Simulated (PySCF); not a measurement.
dimethyl carbonate (C₃H₆O₃), singlet, geometry from GFN2-xTB; HF/3-21G in PySCF.

Starting point, a job that works:

Input for PySCF:
```python
from pyscf import gto, scf

mol = gto.Mole()
mol.atom = '''
    C     2.325173    0.099942    0.050335
    O     1.104821   -0.544378    0.393599
    C    -0.002253    0.060410   -0.038277
    O    -0.040373    1.076149   -0.672095
    O    -1.060156   -0.650532    0.353326
    C    -2.324068   -0.126399   -0.033994
    H     2.335729    1.124570    0.426829
    H     3.111498   -0.487643    0.516371
    H     2.453832    0.121270   -1.033615
    H    -3.064836   -0.809658    0.372403
    H    -2.401041   -0.079291   -1.121965
    H    -2.462629    0.877117    0.372963
'''
mol.basis = '3-21g'
mol.charge = 0
mol.spin = 0
mol.verbose = 4
mol.build()

mf = scf.RHF(mol)
mf.kernel()
```

It converges to -339.79269 Eh.

Edit:
```diff
 mol.atom = '''
-    C     2.325173    0.099942    0.050335
-    O     1.104821   -0.544378    0.393599
-    C    -0.002253    0.060410   -0.038277
-    O    -0.040373    1.076149   -0.672095
-    O    -1.060156   -0.650532    0.353326
-    C    -2.324068   -0.126399   -0.033994
-    H     2.335729    1.124570    0.426829
-    H     3.111498   -0.487643    0.516371
-    H     2.453832    0.121270   -1.033615
-    H    -3.064836   -0.809658    0.372403
-    H    -2.401041   -0.079291   -1.121965
-    H    -2.462629    0.877117    0.372963
+C     4.39394075    0.18886327    0.09511880
+O     2.08780846   -1.02872540    0.74379388
+C    -0.00425665    0.11415873   -0.07233227
+O    -0.07629482    2.03362737   -1.27007633
+O    -2.00340470   -1.22932701    0.66768843
+C    -4.39185177   -0.23885974   -0.06423994
+H     4.41388855    2.12513020    0.80659084
+H     5.87987940   -0.92151183    0.97579928
+H     4.63707132    0.22916658   -1.95324917
+H    -5.79170145   -1.53003133    0.70373994
+H    -4.53730977   -0.14983807   -2.12020638
+H    -4.65369349    1.65751123    0.70479781
 '''
```

**Question.** Predict the outcome of the edited job.

**Answer.** Coordinates in bohr were typed where the program reads ångström. The run doesn't converge: `SCF not converged.`.

Edit:
```diff
 mf = scf.RHF(mol)
+mf.max_cycle = 3
 mf.kernel()
```

**Question.** What does the program do after this edit?

**Answer.** max_cycle is too small for the SCF. The run doesn't converge: `SCF not converged.`.

Edit:
```diff
 mol.atom = '''
-    C     2.325173    0.099942    0.050335
-    O     1.104821   -0.544378    0.393599
-    C    -0.002253    0.060410   -0.038277
-    O    -0.040373    1.076149   -0.672095
-    O    -1.060156   -0.650532    0.353326
-    C    -2.324068   -0.126399   -0.033994
-    H     2.335729    1.124570    0.426829
-    H     3.111498   -0.487643    0.516371
-    H     2.453832    0.121270   -1.033615
-    H    -3.064836   -0.809658    0.372403
-    H    -2.401041   -0.079291   -1.121965
-    H    -2.462629    0.877117    0.372963
+C     2.32517331    0.09994214    0.05033470
+O     1.10482066   -0.54437804    0.39359877
+C    -0.00225252    0.06041020   -0.03827659
+O    -0.04037348    1.07614926   -0.67209545
+O    -1.06015611   -0.65053184
+C    -2.32406787   -0.12639913   -0.03399431
+H     2.33572923    1.12457047    0.42682949
+H     3.11149818   -0.48764306    0.51637074
+H     2.45383247    0.12126973   -1.03361495
+H    -3.06483642   -0.80965771    0.37240314
+H    -2.40104093   -0.07929089   -1.12196490
+H    -2.46262854    0.87711717    0.37296294
 '''
```

**Question.** What happens when this is run?

**Answer.** The z coordinate of atom 5 was lost. The program stops before any SCF cycle: `ValueError: Coordinates error in O    -1.06015611   -0.65053184`.
